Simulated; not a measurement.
`C[N](C)[Zn][NH2]` + `N[SiH2]CCl` → `C[N](C)[Zn][Cl]` + `NC[SiH2]N`  (redistribution)

Program: an electronic-structure code. Geometries: PBE0-D4/def2-TZVP. ΔE: electronic, gas phase. CCSD(T)/CBS is the MP2 limit (def2-TZVPP, def2-QZVPP) plus CCSD(T) − MP2 in def2-TZVPP, frozen cores. DFT in def2-TZVPP. B3LYP here is the variant with VWN-RPA as its local correlation; programs differ in this. Scalar relativity is left out up to krypton. One conformer a species, not always the lowest.

`C[N](C)[Zn][NH2]`:

```xyz
13

C    -1.673    0.004   -0.481
N    -0.241   -0.034   -0.379
C     0.394   -0.202   -1.657
Zn    0.659    0.111    1.178
N     1.447    0.268    2.799
H    -2.080   -0.923   -0.918
H    -2.019    0.833   -1.120
H    -2.141    0.132    0.499
H     0.085   -1.139   -2.150
H     1.482   -0.229   -1.563
H     0.145    0.617   -2.351
H     1.942   -0.532    3.164
H     1.999    1.094    2.979
```

`N[SiH2]CCl`:

```xyz
10

N    -0.380    1.402    0.892
Si    0.684    0.324    0.097
C    -0.154   -1.118   -0.789
Cl   -1.124   -2.037    0.402
H    -0.936    1.080    1.667
H    -0.858    2.121    0.374
H     1.609   -0.274    1.089
H     1.425    1.102   -0.933
H    -0.835   -0.789   -1.575
H     0.568   -1.811   -1.225
```

`C[N](C)[Zn][Cl]`:

```xyz
11

C     0.697   -1.041   -0.487
N    -0.025    0.006    0.184
C    -0.551    0.990   -0.724
Zn   -0.238    0.083    1.970
Cl   -0.488    0.171    4.045
H     1.554   -0.647   -1.056
H     0.058   -1.582   -1.204
H     1.087   -1.778    0.219
H     0.248    1.479   -1.303
H    -1.096    1.775   -0.194
H    -1.247    0.542   -1.451
```

`NC[SiH2]N`:

```xyz
12

N     1.609   -0.277    0.303
C     0.399   -1.026   -0.043
Si   -0.929    0.199   -0.558
N    -1.156    1.249    0.782
H     2.325   -0.888    0.678
H     2.001    0.163   -0.520
H     0.034   -1.532    0.856
H     0.542   -1.804   -0.809
H    -2.215   -0.477   -0.881
H    -0.461    0.864   -1.819
H    -0.313    1.539    1.257
H    -1.836    1.991    0.755
```

```tsv
level	ΔE (kJ/mol)	difference from CCSD(T)/CBS
PBE-D4	-88.5	8.3
r2SCAN-D4	-94.7	2.1
PBE0-D4	-99.9	-3.1
B3LYP-D4	-95.3	1.5
ωB97X-V	-99.7	-2.9
ωB97M-V	-98.0	-1.2
B2PLYP	-94.1	2.7
PBE	-88.7	8.1
r2SCAN	-94.7	2.1
PBE0	-100.1	-3.3
B3LYP	-95.8	1.0
HF/def2-TZVPP	-127.0	-30.2
MP2/def2-TZVPP	-89.6	7.2
SCS-MP2/def2-TZVPP	-92.7	4.1
CCSD/def2-TZVPP	-100.0	-3.2
CCSD(T)/def2-TZVPP	-95.1	1.7
HF/def2-QZVPP	-127.9	-31.1
MP2/def2-QZVPP	-90.9	5.9
SCS-MP2/def2-QZVPP	-94.1	2.7
HF/CBS(def2)	-128.0	-31.2
MP2/CBS(def2)	-91.3	5.5
CCSD/CBS(def2)	-101.7	-4.9
CCSD(T)/CBS	-96.8	0
```

Largest T1 diagnostic among the species: 0.015.

In def2-TZVPP, CCSD(T) changes the Hartree–Fock value by +31.9 kJ/mol (the triples alone add +4.9 kJ/mol) and MP2 by +37.4 kJ/mol. From PBE to PBE0 (25 % exact exchange), in def2-TZVPP and without D4, ΔE moves by −11.4 kJ/mol.

CCSD(T)/CBS has its own doubt, a few kJ/mol, so smaller differences from it don't rank the levels.

Wall times of runs on species here (10 to 13 atoms): PBE-D4/def2-TZVPP single point (4 runs), 1.9 to 4.9 s each; r2SCAN-D4/def2-TZVPP single point (4 runs), 3.2 to 9 s each; wB97X-V/def2-TZVPP single point (4 runs), 5.5 to 17 s each; wB97M-V/def2-TZVPP single point (4 runs), 7.5 to 23 s each; PBE0-D4/def2-TZVP relaxation (4 runs), 22 to 69 s each; PBE0-D4/def2-TZVP vibrational analysis (3 runs), 98 s to 5.4 min each. They ran on 2 to 8 threads of various Arm Neoverse and Intel Xeon processors. The hosts were shared with other jobs. The program was a development build.
